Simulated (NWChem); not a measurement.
System meant: AlH₅O₂; SMILES of its parts O.[OH][AlH2]

Input file for NWChem:

```
start job
memory heap 200 mb stack 900 mb global 1100 mb
geometry units angstroms noautoz
  Al     0.742039     0.117364     0.041539
  H      1.574341    -0.258917    -1.268479
  H      1.463687     0.451358     1.421042
  O     -0.849451     0.829251    -0.222584
  H     -1.152194     1.684710     0.083471
  O     -0.366361    -1.541359     0.260078
  H     -1.164910    -0.984857     0.094748
  H     -0.303307    -2.181803    -0.460489
end
basis spherical
  * library def2-svp
end
dft
  xc xpbe96 cpbe96
  iterations 4
  mulliken
end
task dft energy
```

End of the output:

```
    Atom       Charge   Shell Charges
 -----------   ------   -------------------------------------------------------
    1 Al  13    12.74   2.00  1.93  0.58  0.31  5.81  0.98  0.71  0.42
    2 H    1     1.17   0.64  0.52  0.01
    3 H    1     1.16   0.64  0.52  0.01
    4 O    8     8.26   1.97  0.87  0.61  2.72  2.08  0.01
    5 H    1     0.93   0.56  0.18  0.19
    6 O    8     7.95   1.97  0.85  0.55  2.69  1.87  0.02
    7 H    1     0.91   0.52  0.20  0.19
    8 H    1     0.89   0.55  0.16  0.17

 center of mass
 --------------
 x =   0.01129622 y =   0.02121432 z =   0.00953369

 moments of inertia (a.u.)
 ------------------
         223.027783645299          -0.000000000000           0.000000000000
          -0.000000000000         145.777231637460          -0.000000000000
           0.000000000000          -0.000000000000         335.519890984331

     Multipole analysis of the density
     ---------------------------------

     L   x y z        total         alpha         beta         nuclear
     -   - - -        -----         -----         ----         -------
     0   0 0 0     -0.000000    -17.000000    -17.000000     34.000000

     1   1 0 0     -0.946087     -0.473044     -0.473044      0.000000
     1   0 1 0     -0.537544     -0.268772     -0.268772      0.000000
     1   0 0 1     -0.164493     -0.082246     -0.082246      0.000000

     2   2 0 0    -20.832321    -48.768068    -48.768068     76.703814
     2   1 1 0      0.389015      0.033524      0.033524      0.321967
     2   1 0 1     -0.412206     -0.036646     -0.036646     -0.338914
     2   0 2 0    -14.198520    -65.687516    -65.687516    117.176511
     2   0 1 1      2.995775     -0.749558     -0.749558      4.494892
     2   0 0 2    -22.004546    -19.138549    -19.138549     16.272551

 ------------------------------------------------------------------------
 dft energy failed                                                                                  0
 ------------------------------------------------------------------------
 ------------------------------------------------------------------------
  current input line :
    21: task dft energy
 ------------------------------------------------------------------------
 ------------------------------------------------------------------------
 This type of error is most commonly associated with calculations not reaching convergence criteria
 ------------------------------------------------------------------------
 For more information see the NWChem manual at https://nwchemgit.github.io

0:dft energy failed:Received an Error in Communication
```

Find the fault in this run and fix the input.

The run did not converge; its last values are not results. Cause: the SCF was allowed too few iterations. This input runs:
```
start job
memory heap 200 mb stack 900 mb global 1100 mb
geometry units angstroms noautoz
  Al     0.742039     0.117364     0.041539
  H      1.574341    -0.258917    -1.268479
  H      1.463687     0.451358     1.421042
  O     -0.849451     0.829251    -0.222584
  H     -1.152194     1.684710     0.083471
  O     -0.366361    -1.541359     0.260078
  H     -1.164910    -0.984857     0.094748
  H     -0.303307    -2.181803    -0.460489
end
basis spherical
  * library def2-svp
end
dft
  xc xpbe96 cpbe96
  iterations 150
  mulliken
end
task dft energy
```
It converges to -395.43903 Ha (PBE/def2-SVP).
